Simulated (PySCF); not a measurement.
Stepwise substitution at one centre (B OH-I). Gas-phase values, no solvent. One relaxed conformer stands for each flexible species; it need not be the lowest. Strings in code marks are SMILES.

The S1–T1 gap (TDA) from two functionals at the same geometries (PBE0-D3(BJ)/def2-TZVP), both in PySCF: PBE-D3(BJ)/def2-TZVP and PBE0-D3(BJ)/def2-TZVP. Excitations are Tamm–Dancoff values on a coarser integration grid, without spin–orbit coupling, which in the iodides can be as large as these gaps and mixes singlets with triplets. The basis has no diffuse functions, so Rydberg states are missing or too high.

```csv
species,PBE-D3(BJ)/def2-TZVP (eV),PBE0-D3(BJ)/def2-TZVP (eV)
0 of 3 OH replaced by I (`OB(O)O`),0.14,0.31
"1 of 3 OH replaced by I (`OB(I)O` (H–O–B–I torsion 180°, I–B–O–H torsion -180°))",0.17,0.35
2 of 3 OH replaced by I (`OB(I)I` (H–O–B–I torsion 0°)),0.13,0.15
3 of 3 OH replaced by I (`IB(I)I`),0.15,0.15
```

Over these rows, PBE minus PBE0-D3(BJ): mean -0.09 eV, from -0.18 eV to 0.00 eV.
